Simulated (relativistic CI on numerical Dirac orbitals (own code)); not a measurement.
# Forbidden transitions in Db16+

Computed by Dirac-Coulomb-Breit CI, orbitals from a KLI potential per configuration, QED by a radiative potential, unscaled Slater integrals (own radial code, finite nucleus).

CI space (outside the closed core [Xe] 4f14): 5d10 5f8 6s2 6p, 5d10 5f9 6s2, 5d10 5f10 6p, 5d10 5f8 6s2 6d, 5d10 5f10 6s, 5d10 5f8 6s2 7s, 5d10 5f9 6s 7s, 5d10 5f8 6s2 7p, 5d9 5f10 6s2. The list is cut by size and lacks configurations that can hold low levels.

```csv
λ vac (nm),Lower,Upper,Type,A (s⁻¹),gf,Branching (%)
190.20,5d10 5f8 6s2 6p 6F°_11/2 [1],5d10 5f8 6s2 6p 6F°_9/2 [27],M1,5.41e+02,2.94e-06,57.7
192.24,5d10 5f8 6s2 6p 6F°_11/2 [1],5d10 5f8 6s2 6p 4G°_9/2 [26],M1,2.96e+02,1.64e-06,28.7
201.48,5d10 5f8 6s2 6p 6F°_11/2 [1],5d10 5f8 6s2 6p 4H°_13/2 [23],M1,3.55e+02,3.02e-06,44.3
214.89,5d10 5f8 6s2 6p 6G°_13/2 [2],5d10 5f8 6s2 6p 4I°_15/2 [30],M1,8.93e+01,9.89e-07,85.3
242.52,5d10 5f8 6s2 6p 6G°_13/2 [2],5d10 5f8 6s2 6p 4H°_13/2 [23],M1,4.01e+02,4.95e-06,50.0
242.94,5d10 5f8 6s2 6p 6G°_13/2 [2],5d10 5f8 6s2 6p 6I°_11/2 [22],M1,9.50e+01,1.01e-06,30.0
261.93,5d10 5f8 6s2 6p 6D°_7/2 [3],5d10 5f8 6s2 6p 6P°_7/2 [19],M1,5.97e+02,4.91e-06,57.0
276.40,5d10 5f8 6s2 6p 6F°_9/2 [5],5d10 5f8 6s2 6p 4G°_9/2 [26],M1,3.49e+02,3.99e-06,33.9
278.59,5d10 5f8 6s2 6p 6F°_11/2 [1],5d10 5f8 6s2 6p 6F°_11/2 [13],M1,7.16e+02,1.00e-05,69.3
297.80,5d10 5f8 6s2 6p 8F°_9/2 [4],5d10 5f8 6s2 6p 6P°_7/2 [19],M1,3.55e+02,3.78e-06,33.9
316.97,5d10 5f8 6s2 6p 6D°_7/2 [3],5d10 5f8 6s2 6p 8F°_7/2 [16],M1,1.64e+02,1.97e-06,18.5
328.51,5d10 5f8 6s2 6p 8G°_5/2 [7],5d10 5f8 6s2 6p 8F°_3/2 [25],M1,7.18e+02,4.65e-06,58.7
332.91,5d10 5f8 6s2 6p 8F°_9/2 [4],5d10 5f8 6s2 6p 4I°_9/2 [17],M1,2.49e+02,4.14e-06,64.0
358.51,5d10 5f8 6s2 6p 6G°_13/2 [2],5d10 5f8 6s2 6p 4L°_13/2 [14],M1,3.85e+02,1.04e-05,96.7
361.01,5d10 5f8 6s2 6p 8G°_7/2 [11],5d10 5f8 6s2 6p 4G°_5/2 [32],M1,7.20e+02,8.45e-06,79.7
363.70,5d10 5f8 6s2 6p 6G°_13/2 [2],5d10 5f8 6s2 6p 6F°_11/2 [13],M1,2.22e+02,5.27e-06,21.4
366.92,5d10 5f8 6s2 6p 6G°_11/2 [8],5d10 5f8 6s2 6p 6F°_9/2 [27],M1,1.91e+02,3.85e-06,20.3
374.60,5d10 5f8 6s2 6p 6G°_11/2 [8],5d10 5f8 6s2 6p 4G°_9/2 [26],M1,3.37e+02,7.10e-06,32.8
412.31,5d10 5f8 6s2 6p 6F°_9/2 [5],5d10 5f8 6s2 6p 8F°_7/2 [16],M1,5.29e+02,1.08e-05,59.7
590.92,5d10 5f8 6s2 6p 6G°_13/2 [2],5d10 5f8 6s2 6p 6G°_11/2 [8],M1,1.11e+02,6.95e-06,48.0
```

Terms are leading LS components. Brackets give the number of a level in order of energy, since labels repeat. The list gives strong lines, with weight on those to low levels, among the lowest 400 of 9467 levels, so that lines to higher ones, which can be the strongest, are missing. Levels whose partners in the same complex of configurations lie outside the list can be far off, and so can their lines. Rates are taken at the computed energies, electric ones in the length gauge.

At this charge energies of transitions that change n are usually good to better than 1 %, and those within a shell (Δn = 0) to a few per cent. Terms inside the open d or f shell come out 10 to 20 % too wide with unscaled integrals.

LS names give the leading component of a level, which can be under half, so a name can repeat, a term be missing and a line seem to break the LS rules.

Run time: the run behind this took 22 s of wall time on one thread (processor not recorded).
